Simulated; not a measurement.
Reaction (redistribution): `C[CH2][In]([F])[SH]` + `N[SiH2][GeH2][NH2]` → `C[CH2][In]([NH2])[SH]` + `[NH2][GeH2][SiH2]F`

Program: an electronic-structure code. Geometries: PBE0-D4/def2-TZVP. ΔE: electronic, gas phase. CCSD(T)/CBS adds triple-zeta CCSD(T) − MP2 to the extrapolated MP2 energy (def2 sets, frozen cores). def2 core potentials past Kr. For Ge, In outer-core shells are correlated without core-valence functions, which leaves a few kJ/mol of doubt a bond. Scalar relativity is left out up to krypton. One conformer a species, not always the lowest.

`C[CH2][In]([F])[SH]`:

```xyz
11

C     0.454   -0.710    1.271
C     0.774    0.538    0.464
In   -0.417    0.793   -1.302
F    -0.084    2.378   -2.405
S    -2.161   -0.465   -2.312
H     1.096   -0.777    2.154
H     0.608   -1.623    0.691
H    -0.580   -0.718    1.622
H     0.629    1.449    1.050
H     1.812    0.548    0.123
H    -2.130   -1.411   -1.357
```

`N[SiH2][GeH2][NH2]`:

Z-matrix (Å, degrees):
```
Si
Ge 1 2.391
N 1 1.729 2 107.0
H 1 1.489 2 110.2 3 115.6
H 1 1.498 2 110.6 3 -126.6
N 2 1.855 1 113.2 3 -60.6
H 2 1.544 1 110.1 3 57.9
H 2 1.541 1 112.1 3 179.2
H 3 1.008 1 119.2 2 162.9
H 3 1.008 1 119.0 2 -57.4
H 6 1.012 2 112.1 1 -70.2
H 6 1.013 2 112.1 1 50.4
```

`C[CH2][In]([NH2])[SH]`:

Cartesian coordinates in Å:
```
C -0.821 -1.344 1.577
C -1.196 -0.535 0.344
In 0.471 0.498 -0.539
N 0.439 1.826 -2.060
S 2.639 0.244 0.466
H -0.400 -0.714 2.365
H -0.077 -2.111 1.350
H -1.693 -1.852 1.999
H -1.950 0.221 0.578
H -1.630 -1.172 -0.432
H -0.320 1.801 -2.725
H 1.301 2.044 -2.537
H 3.237 1.093 -0.386
```

`[NH2][GeH2][SiH2]F`:

```xyz
10

N    -0.562   -0.094   -1.784
Ge    0.638    0.401   -0.470
Si   -0.160   -0.440    1.614
F    -0.084   -2.042    1.645
H    -1.488    0.292   -1.657
H    -0.253    0.132   -2.720
H     0.834    1.936   -0.335
H     1.991   -0.212   -0.867
H    -1.578   -0.049    1.833
H     0.662    0.075    2.741
```

```
                species  SCS-MP2/def2-QZVPP energy (Eh)
  `C[CH2][In]([F])[SH]`                      -766.85112
   `N[SiH2][GeH2][NH2]`                     -2479.09977
`C[CH2][In]([NH2])[SH]`                      -722.94521
   `[NH2][GeH2][SiH2]F`                     -2523.01493
```

**Question.** Work out ΔE.

**Answer.** ΔE = (-722.94521) + (-2523.01493) − (-766.85112) − (-2479.09977) = -0.00925 Eh = -0.25 eV. CCSD(T)/CBS gives -0.23 eV.

Largest T1 diagnostic among the species: 0.014.

From PBE to PBE0 (25 % exact exchange), in def2-TZVPP and without D4, ΔE moves by −0.05 eV.

Wall times of runs on species here (10 to 13 atoms): PBE0-D4/def2-TZVPP single point (4 runs), 3 to 7 s each on 2 to 4 threads, plus one NVIDIA H100 GPU for one of the runs; MP2/def2-QZVPP single point (4 runs), 7 to 47 s each on 2 to 4 threads, plus one NVIDIA H100 GPU for one of the runs; PBE0-D4/def2-TZVP relaxation (4 runs), 25 s to 4.1 min each on 2 to 4 threads, plus one NVIDIA H100 GPU for one of the runs; CCSD(T)/def2-TZVPP single point (4 runs), 11 s to 9.9 min each on 2 to 4 threads, plus one NVIDIA H100 GPU for one of the runs; PBE0-D4/def2-TZVP vibrational analysis, 6.2 min on 4 threads. They ran on various AMD EPYC and Arm Neoverse processors (where recorded). Some hosts and some GPUs were shared, and the program was a development build.
